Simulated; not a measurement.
Q: The mean radii <r> (bohr) of the occupied orbitals of an atom or ion are listed with their occupations. Calculated with a radial shooting solver on a logarithmic mesh with Libxc functionals: Dirac Kohn-Sham, BLYP, spin-unpolarised, spherical densities, finite nucleus; Fermi nuclear charge, rms radius of each element as measured or else 0.836 A^(1/3) + 0.57 fm.

| orbital | occ. | <r> |
|---|---|---|
| 1s1/2 | 2 | 0.01106 |
| 2s1/2 | 2 | 0.04547 |
| 2p1/2 | 2 | 0.03592 |
| 2p3/2 | 4 | 0.04809 |
| 3s1/2 | 2 | 0.1195 |
| 3p1/2 | 2 | 0.1111 |
| 3p3/2 | 4 | 0.1328 |
| 3d3/2 | 4 | 0.1136 |
| 3d5/2 | 6 | 0.1197 |
| 4s1/2 | 2 | 0.2570 |
| 4p1/2 | 2 | 0.2531 |
| 4p3/2 | 4 | 0.2937 |
| 4d3/2 | 4 | 0.2861 |
| 4d5/2 | 6 | 0.2974 |
| 4f5/2 | 6 | 0.2781 |
| 4f7/2 | 8 | 0.2834 |
| 5s1/2 | 2 | 0.5156 |
| 5p1/2 | 2 | 0.5276 |
| 5p3/2 | 4 | 0.6102 |
| 5d3/2 | 4 | 0.6562 |
| 5d5/2 | 6 | 0.6826 |
| 6s1/2 | 2 | 1.085 |
| 6p1/2 | 2 | 1.171 |
| 5f5/2 | 6 | 0.8477 |
| 6p3/2 | 4 | 1.387 |
| 5f7/2 | 6 | 0.8678 |
| 7s1/2 | 1 | 2.434 |
| 7p1/2 | 2 | 2.777 |
| 7p3/2 | 2 | 3.250 |

Name the element and its charge. Open shells, if any, fill j = l - 1/2 first.

A: Z = 105, dubnium, charge +2: Db2+ in [Rn] 5f12 7s1 7p4. The 1s radius gives Z: for a bare nucleus <r> = (2 gamma + 1)/(2Z) with gamma = sqrt(1 - (Z/c)^2), 0.01088 bohr for Z = 105, and screening makes it slightly larger (0.01106 here). The occupations add up to 103, and the charge is Z minus that.

Time and hardware: the calculation behind this took 0.2 s on one thread (processor not recorded).
